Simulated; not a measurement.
The numbers below are computed, except where a source is named.
Q: The mean radii <r> (bohr) of the occupied orbitals of an atom or ion are listed with their occupations. Level of theory: scalar-relativistic Kohn-Sham, PBE, spin-polarised, spherical densities, finite nucleus; Fermi nuclear charge, rms radius of each element as measured or else 0.836 A^(1/3) + 0.57 fm (a radial shooting solver on a logarithmic mesh with Libxc functionals).

| orbital | occ. | <r> |
|---|---|---|
| 1s up | 1 | 0.01087 |
| 1s down | 1 | 0.01087 |
| 2s up | 1 | 0.04558 |
| 2s down | 1 | 0.04558 |
| 2p up | 3 | 0.04466 |
| 2p down | 3 | 0.04466 |
| 3s up | 1 | 0.1184 |
| 3s down | 1 | 0.1184 |
| 3p up | 3 | 0.1263 |
| 3p down | 3 | 0.1263 |
| 3d up | 5 | 0.1159 |
| 3d down | 5 | 0.1159 |
| 4s up | 1 | 0.2530 |
| 4s down | 1 | 0.2530 |
| 4p up | 3 | 0.2796 |
| 4p down | 3 | 0.2796 |
| 4d up | 5 | 0.2886 |
| 4d down | 5 | 0.2886 |
| 4f up | 7 | 0.2762 |
| 4f down | 7 | 0.2762 |
| 5s up | 1 | 0.5059 |
| 5s down | 1 | 0.5059 |
| 5p up | 3 | 0.5794 |
| 5p down | 3 | 0.5794 |
| 5d up | 5 | 0.6617 |
| 5d down | 5 | 0.6615 |
| 6s up | 1 | 1.082 |
| 6s down | 1 | 1.077 |
| 6p up | 3 | 1.370 |
| 6p down | 3 | 1.355 |
| 5f up | 7 | 0.8643 |
| 5f down | 7 | 0.8575 |
| 7s up | 1 | 2.718 |
| 6d up | 3 | 2.112 |
| 7p up | 1 | 3.779 |

Name the element and its charge. Open shells, if any, are filled with parallel spins first.

A: Z = 106, seaborgium, charge +1: Sg+ in [Rn] 5f14 6d3 7s1 7p1. The 1s radius gives Z: for a bare nucleus <r> = (2 gamma + 1)/(2Z) with gamma = sqrt(1 - (Z/c)^2), 0.0107 bohr for Z = 106, and screening makes it slightly larger (0.01087 here). The occupations add up to 105, and the charge is Z minus that.

Timing: the run behind this took 0.4 s of wall time on one thread (processor not recorded).
